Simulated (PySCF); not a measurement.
Species: C4H12OSi2.
Z-matrix (Å and degrees, PBE0-D3(BJ)/def2-SVP geometry), rows numbered from 1:
```
C 
C   1  1.5274
Si  2  1.8729  1  113.32
C   3  1.8994  2  113.93  1   -64.59
C   4  1.5446  3  107.26  2  -145.70
Si  5  1.8969  4  106.56  3    33.42
O   6  1.6791  5  100.31  4   -27.14
H   1  1.1021  2  111.71  3    60.80
H   1  1.1023  2  111.65  3   -59.13
H   1  1.1011  2  111.84  3  -179.19
H   2  1.1039  1  110.92  3  -120.91
H   2  1.1035  1  110.73  3   121.72
H   3  1.4981  2  109.94  1    62.37
H   4  1.1053  3  106.82  2   -27.71
H   4  1.1019  3  113.93  2    89.44
H   5  1.1021  4  112.60  3   158.62
H   5  1.1042  4  110.16  3   -82.72
H   6  1.4954  5  113.09  4    90.00
H   6  1.4923  5  113.61  4  -145.26
```

Method used: core-valence-separated Tamm–Dancoff BHandHLYP/aug-pcX-1 (pcseg-1 on H, def2-SVPD on Si) in PySCF, non-relativistic, gas phase, PBE0-D3(BJ)/def2-SVP geometry. No empirical shift is added; at this level the pattern usually sits a few eV under experiment.

(1) List the carbon K-edge absorption lines.

(2) Give energies, oscillator strengths and core holes at the O K edge.

Answers

(1) 
```
E (eV)       f  core hole on  main final orbital
285.25  0.0112            C2         LUMO (45 %)
285.28  0.0108            C4         LUMO (35 %)
285.31  0.0092            C5       LUMO+1 (78 %)
285.37  0.0047            C1         LUMO (79 %)
285.69  0.0097            C5       LUMO+2 (32 %)
285.74  0.0277            C4              spread
285.80  0.0296            C2       LUMO+4 (35 %)
285.87  0.0026            C2       LUMO+2 (57 %)
285.89  0.0211            C5              spread
286.01  0.0036            C4              spread
286.20  0.0303            C1              spread
286.23  0.0118            C4       LUMO+2 (49 %)
286.25  0.0281            C1              spread
286.41  0.0143            C5         LUMO (44 %)
286.58  0.0048            C2              spread
286.70  0.0074            C1       LUMO+2 (48 %)
286.70  0.0177            C5       LUMO+8 (33 %)
286.72  0.0164            C2              spread
286.78  0.0156            C4              spread
```

The first line with a tenth or more of the strongest one's intensity is at 285.25 eV (f = 0.011), with the hole on C2 (sp3 carbon bound to silicon). The strongest listed is at 286.20 eV (f = 0.030; C1).

(2) 
```json
{"E (eV)": "532.32", "f": "0.0037", "core hole on": "O7", "main final orbital": "LUMO+2 (61 %)"}
{"E (eV)": "533.23", "f": "0.0206", "core hole on": "O7", "main final orbital": "LUMO+1 (31 %)"}
{"E (eV)": "533.56", "f": "0.0079", "core hole on": "O7", "main final orbital": "spread"}
{"E (eV)": "533.60", "f": "0.0195", "core hole on": "O7", "main final orbital": "spread"}
{"E (eV)": "534.07", "f": "0.0081", "core hole on": "O7", "main final orbital": "spread"}
{"E (eV)": "534.37", "f": "0.0032", "core hole on": "O7", "main final orbital": "LUMO+4 (59 %)"}
{"E (eV)": "534.52", "f": "0.0020", "core hole on": "O7", "main final orbital": "spread"}
```

The first line with a tenth or more of the strongest one's intensity is at 532.32 eV (f = 0.004), with the hole on O7 (siloxane oxygen). The strongest listed is at 533.23 eV (f = 0.021; O7).

Roots within 0.03 eV whose holes lie on the same, on equivalent or on shared atoms are summed into one line, and the highest roots are left out, as the search may have cut off their partners. Final orbitals are the ground state's empty Kohn–Sham orbitals.

Task: What are the wavelength and the wavenumber of the 285.31 eV line?

Result: λ = 12398.42 eV Å/285.31 eV = 43.456 Å; 2.3012 × 10⁶ cm⁻¹.

Only the lowest roots of each edge were sought.

One conformer stands for the species.

Timing: the PySCF run behind this (19 atoms in its input) took 26 s of wall time on one thread of Arm Neoverse V2, with a peak memory of 1.1 GiB. The host was shared, so the time is rough.
